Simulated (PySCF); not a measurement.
PySCF input:

```python
from pyscf import gto, scf, dft

mol = gto.M(
    atom='''
    C    -1.16979933   -0.02795748    0.30417577
    Si    0.57568461    0.01092575   -0.22556764
    H    -1.80015384    0.85093633    0.15655899
    H    -1.73943850   -0.95568380    0.22400751
    H     1.28893734   -1.11663320    0.52008273
    H     1.20986652    1.23616507    0.43224315
    ''',
    basis='def2-tzvpd',
    charge=-1,
    spin=1,
    verbose=4,
)

mf = dft.UKS(mol, xc='tpss').density_fit(auxbasis='def2-universal-jkfit')
mf.grids.level = 3
mf.conv_tol = 1e-9
mf.max_cycle = 100
mf.max_memory = 1500
mf.kernel()
if not mf.converged:
    mf = mf.newton()
    mf.kernel(mf.make_rdm1())
for _ in range(2):
    mo, _, stable, _ = mf.stability(return_status=True)
    if stable:
        break
    mf.kernel(mf.make_rdm1(mo, mf.mo_occ))
mf.analyze()
```

### Question
Which total energy does the run end on?

### Answer
-330.00339 Eh (TPSS/def2-TZVPD).
